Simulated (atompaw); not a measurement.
## PBE PAW (atompaw) dataset for Ac, scalar-relativistic all-electron reference.

* Element: actinium (Ac)
* Generator: atompaw 4.2.0.5
* Type: PAW
* Functional: PBE
* Relativity: scalar-relativistic
* Frozen core: [Rn]
* Valence charge: 3
* Reference configuration: 6d2 7s1 7p0
* Partial waves: 7s (bound): rc 3.00 bohr; 7s channel at 0.75 Ry: rc 2.95 bohr; 7p (bound, empty): rc 3.00 bohr; 7p channel at 0.45 Ry: rc 3.00 bohr; 6d (bound): rc 3.00 bohr; 6d channel at 1.25 Ry: rc 3.00 bohr; 5f channel at 0.4 Ry: rc 3.00 bohr
* Local potential: ultrasoft scheme with l = 4 at 0 Ry, radius 3.00 bohr
* Core correction: smooth core density matched at 1.85 bohr
* Augmentation charge: sinc compensation charge, radius 2.80 bohr; PAW radius 3.00 bohr; waves and projectors: custom rrkj vanderbiltortho

(1) Does the generator finish with these settings?

## Answers

(1) No. atompaw 4.2.0.5 stopped with "atompaw: The overlap operator has at least one negative eigenvalue!": the overlap operator built from these waves and projectors is not positive definite.

Time and hardware: the atompaw run behind this lasted 14 s of wall time on one thread (processor not recorded).
